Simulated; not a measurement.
Reactions of C2H6AlBO (`C=[C]([AlH2])BO`).

Calculated with an electronic-structure code (gas phase, PBE0-D4/def2-TZVP geometries, no zero-point term in ΔE). CCSD(T)/CBS is the MP2 limit (def2-TZVPP, def2-QZVPP) plus CCSD(T) − MP2 in def2-TZVPP, frozen cores. This one scheme is used for every species. Each species was taken in one conformer, which may not be the lowest.

Question: Order these by ΔE at CCSD(T)/CBS, lowest first. (Estimate.)
A. `C=[C]([AlH2])BO` + `CCO` → `CCOBO` + `C=[CH][AlH2]`
B. `C=[C]([AlH2])BO` + H₂S → `OBS` + `C=[CH][AlH2]`
C. `C=[C]([AlH2])BO` + `[SiH3]N[SiH3]` → `OBN([SiH3])[SiH3]` + `C=[CH][AlH2]`

Answer: A (-126.1 kJ/mol), C (-97.8 kJ/mol), B (-56.5 kJ/mol).

Largest T1 diagnostic: 0.013, for `OBS`.

Wall times of runs on species here: PBE0-D4/def2-TZVP vibrational analysis (6 runs), 2.9 s to 2.8 min each. They ran on 2 to 4 threads (processor not recorded). Development build of the program.
